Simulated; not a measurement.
Relaxation of CH6B2Si (10 atoms, charge 0, multiplicity 1), to a largest force component of 0.02 eV/Å in at most 50 steps.

Theory: RKS B3LYP-D4/6-31G*.

```xyz
10
Properties=species:S:1:pos:R:3:forces:R:3
C -1.288 0.802 -0.722 -0.26 0.76 -0.15
B -0.535 -0.451 -0.139 0.23 4.98 -0.98
B 0.162 -1.642 0.404 1.29 -0.98 0.79
Si 1.387 -0.168 0.638 -1.10 -2.04 -0.06
H -1.086 1.718 -0.164 0.12 0.11 0.16
H -1.021 1.003 -1.762 0.11 -0.13 -0.17
H -2.368 0.655 -0.703 -0.22 0.14 -0.02
H -1.441 -1.147 -0.392 0.32 -2.77 0.61
H 1.583 1.289 0.462 -0.69 0.30 -0.31
H 2.700 -0.494 1.242 0.20 -0.35 0.11
```

Problem. Where does it end, and by what steps?

Solution. It converged. The force dipped under the threshold on the way, but the program's further checks kept it going. After 20 steps the energy has fallen by 3.935 eV; H8 moved furthest, 2.06 Å. Parted: B2–Si4, B2–H8. Joined: B3–H8.

```tsv
step	energy less start (eV)	largest force component (eV/Å)	accepted
0	0.0000	4.979	yes
1	-0.9928	3.000	yes
2	-1.7327	1.611	yes
3	-2.1819	0.897	yes
4	-2.3362	1.571	yes
5	-2.6824	0.995	yes
6	-3.0370	1.034	yes
7	-3.2952	0.867	yes
8	-3.5514	0.550	yes
9	-3.7050	0.771	yes
10	-3.8249	0.377	yes
11	-3.8825	0.494	yes
12	-3.9126	0.423	yes
13	-3.9234	0.251	yes
14	-3.9247	0.123	yes
15	-3.9315	0.131	yes
16	-3.9340	0.038	yes
17	-3.9343	0.009	yes
18	-3.9344	0.046	yes
19	-3.9345	0.023	yes
20	-3.9346	0.006	yes
```

```xyz
10
Properties=species:S:1:pos:R:3
C -1.468 1.145 -0.873
B -0.834 -0.180 -0.435
B -0.036 -1.384 0.083
Si 1.362 -0.315 0.757
H -0.828 1.986 -0.575
H -1.592 1.195 -1.963
H -2.450 1.296 -0.408
H -0.057 -2.568 0.158
H 1.400 1.172 0.670
H 2.595 -0.781 1.452
```

Whether the end is a true minimum wasn't checked by a vibrational analysis.

Run time: 3.2 min on 1 thread of Intel(R) Xeon(R) Processor @ 2.50GHz (Skylake/Cascade Lake), on a shared host, peak memory 0.16 GiB.
